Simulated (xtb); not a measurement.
xtb input (GFN2-xTB):

```bash
xtb mol.xyz --gfn 2 --sp --chrg -1 --uhf 1
```
mol.xyz:
```
3

Ge    -0.00263055    -0.00149746     0.06746787
H      0.01752085    -1.13988723    -1.10627570
H      0.06665674     1.18780607    -1.05269626
```

End of the output:

```
         :::::::::::::::::::::::::::::::::::::::::::::::::::::
         ::                     SUMMARY                     ::
         :::::::::::::::::::::::::::::::::::::::::::::::::::::
         :: total energy              -3.037018162557 Eh    ::
         :: gradient norm              0.041777382593 Eh/a0 ::
         :: HOMO-LUMO gap              3.088947764037 eV    ::
         ::.................................................::
         :: SCC energy                -3.040998307488 Eh    ::
         :: -> isotropic ES            0.159093899883 Eh    ::
         :: -> anisotropic ES         -0.004657238483 Eh    ::
         :: -> anisotropic XC          0.000796496583 Eh    ::
         :: -> dispersion             -0.003320492956 Eh    ::
         :: repulsion energy           0.003980144931 Eh    ::
         :: add. restraining           0.000000000000 Eh    ::
         :: total charge              -1.000000000000 e     ::
         :::::::::::::::::::::::::::::::::::::::::::::::::::::

           -------------------------------------------------
          |                Property Printout                |
           -------------------------------------------------

    * Orbital Energies and Occupations

         #    Occupation            Energy/Eh            Energy/eV
      -------------------------------------------------------------
         1        2.0000           -0.2364558              -6.4343
         2        2.0000           -0.1373561              -3.7376
         3        2.0000           -0.0842490              -2.2925
         4        1.0000            0.0458815               1.2485 (HOMO)
         5                          0.1593982               4.3374 (LUMO)
         6                          0.2221509               6.0450
         7                          0.3433965               9.3443
         8                          0.3442840               9.3684
         9                          0.3587724               9.7627
        10                          0.6843648              18.6225
        11                          1.1097234              30.1971
      -------------------------------------------------------------
                  HL-Gap            0.1135167 Eh            3.0889 eV
             Fermi-level            0.0417281 Eh            1.1355 eV

     #   Z          covCN         q      C6AA      α(0)
     1  32 Ge       1.747    -0.147   263.424    33.925
     2   1 H        0.873    -0.427    63.564    12.483
     3   1 H        0.873    -0.427    63.564    12.483

 Mol. C6AA /au·bohr⁶  :       1018.676416
 Mol. C8AA /au·bohr⁸  :      44052.398857
 Mol. α(0) /au        :         58.891910

Wiberg/Mayer (AO) data.
Note: The following floating-point exceptions are signalling: IEEE_DENORMAL
normal termination of xtb
largest (>0.10) Wiberg bond orders for each atom

 ---------------------------------------------------------------------------
     #   Z sym  total        # sym  WBO       # sym  WBO       # sym  WBO
 ---------------------------------------------------------------------------
     1  32 Ge   1.631 --     3 H    0.816     2 H    0.816
     2   1 H    0.818 --     1 Ge   0.816
     3   1 H    0.818 --     1 Ge   0.816
 ---------------------------------------------------------------------------

Topologies differ in total number of bonds
Writing topology from bond orders to xtbtopo.mol

molecular dipole:
                 x           y           z       tot (Debye)
 q only:       -0.067      -0.038       1.721
   full:       -0.040      -0.023       1.036       2.636
molecular quadrupole (traceless):
                xx          xy          yy          xz          yz          zz
 q only:        3.834      -0.135      -2.347       0.205      -0.024      -1.487
  q+dip:        3.539      -0.123      -2.056       0.193      -0.017      -1.483
   full:        2.948      -0.091      -1.180       0.182       0.010      -1.768

           -------------------------------------------------
          | TOTAL ENERGY               -3.037018162557 Eh   |
          | GRADIENT NORM               0.041777382593 Eh/α |
          | HOMO-LUMO GAP               3.088947764037 eV   |
           -------------------------------------------------

------------------------------------------------------------------------
------------------------------------------------------------------------
 total:
 SCF:
```
